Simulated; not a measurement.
Reactions of C2H6SSi, SMILES `C=CS[SiH3]`.

Isolated molecules relaxed with PBE0-D4/def2-TZVP; ΔE leaves out vibrations. CCSD(T)/CBS adds triple-zeta CCSD(T) − MP2 to the extrapolated MP2 energy (def2 sets, frozen cores). This one scheme is used for every species. Elements past krypton have def2 core potentials. For Ga, Ge, In, Se outer-core shells are correlated without core-valence functions, which leaves a few kJ/mol of doubt a bond. Scalar relativity is left out up to krypton. Each species was taken in one conformer, which may not be the lowest.

```csv
reaction,HF/CBS(def2) (kJ/mol),CCSD(T)/CBS(def2) (kJ/mol)
`C=CS[SiH3]` + `FC1O[SiH2]1` → `F[C@H]1O[Si@H]1[SiH3]` + `C=CS`,57,49
`C=CS[SiH3]` + `[OH][In]([SH])[Cl]` → `[SiH3][O][In]([SH])[Cl]` + `C=CS`,-70,-46
`C=CS[SiH3]` + `[NH2][GeH2][OH]` → `[OH][GeH2][NH][SiH3]` + `C=CS`,-17,-8
`C=CS[SiH3]` + `NC(O)(O)F` → `NC(O)(F)O[SiH3]` + `C=CS`,-42,-26
`C=CS[SiH3]` + `N[SiH2]S` → `C=CN[SiH2]S` + `[SiH3]S`,-13,-4
`C=CS[SiH3]` + `O[SiH2][SiH2]O` → `O[SiH2][SiH](O)[SiH3]` + `C=CS`,63,54
`C=CS[SiH3]` + `BCB[SiH2]F` → `F[SiH2]BC[SiH3]` + `BSC=C`,-37,-50
`C=CS[SiH3]` + `[GeH3][SeH]` → `C=C[Se][GeH3]` + `[SiH3]S`,0,-3
`C=CS[SiH3]` + `[OH][Ga]([F])[F]` → `[F][Ga]([F])[O][SiH3]` + `C=CS`,-68,-41
`C=CS[SiH3]` + `C[N](C)[ZnH]` → `C=CS[SiH2]C` + `C[NH][ZnH]`,-73,-77
```

Largest T1 diagnostic: 0.016, for `F[C@H]1O[Si@H]1[SiH3]`.

Wall-clock times of runs on species here (5 to 13 atoms): PBE0-D4/def2-TZVP relaxation (25 runs), 4.5 s to 2.7 min each on 2 to 4 threads, plus one NVIDIA H100 GPU for one of the runs; PBE0-D4/def2-TZVP vibrational analysis (18 runs), 20 s to 3.6 min each on 2 to 4 threads. They ran on various AMD EPYC, Arm Neoverse and Intel Xeon processors (where recorded). Some hosts and some GPUs were shared with other jobs. The program was a development build.
